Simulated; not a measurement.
Reactions of C2H6BBrS (`CC(Br)BS`).

Gas-phase electronic energies from the program, PBE0-D4/def2-TZVP geometries. CCSD(T)/CBS is the MP2 limit (def2-TZVPP, def2-QZVPP) plus CCSD(T) − MP2 in def2-TZVPP, frozen cores. This one scheme is used for every species. For Br outer-core shells are correlated without core-valence functions, which leaves a few kJ/mol of doubt a bond. Scalar relativity is left out up to krypton. One conformer a species, not always the lowest.

(1) Order these by ΔE at CCSD(T)/CBS, lowest first. (An estimate is asked.)
A. `CC(Br)BS` + `O[SiH2]F` → `F[SiH2]OBS` + `CCBr`
B. `CC(Br)BS` + HBr → `CC(Br)Br` + `BS`
C. `CC(Br)BS` + H₂ → `CCBr` + `BS`
D. `CC(Br)BS` + `FC[SiH3]` → `[SiH3]CBS` + `CC(F)Br`

Largest T1 diagnostic: 0.015, for `BS`.

Results:

(1) A (-1.11 eV), D (-0.54 eV), C (-0.14 eV), B (+0.68 eV).

Wall times of runs on species here: PBE0-D4/def2-TZVP vibrational analysis (9 runs), 0.15 s to 3.5 min each. They ran on 2 to 4 threads of various AMD EPYC and Arm Neoverse processors (where recorded). Some shared hosts; development build.
